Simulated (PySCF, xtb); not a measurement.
Al(F)2(OH)(HOMe) (CH5AlF2O2), SMILES CO.[Al]([F])([OH])[F] (of its parts, which are bonded in the computed structure), neutral, multiplicity 1.

xtb with GFN2-xTB at its own geometry gives an orbital gap of 8.80 eV and a dipole moment of 6.05 D.

The structure is a stationary point at TPSSh-D3(BJ)/def2-SVP. The structure was generated by enumeration; whether it is a known compound was not checked. One conformer was computed; it need not be the lowest.

### Question
What does PBE/def2-TZVP (PySCF) give? (An estimate is asked for; the answer gives what the named calculation found.)

### Answer
gap 6.12 eV (levels -7.13 and -1.01 eV), dipole 4.38 D.
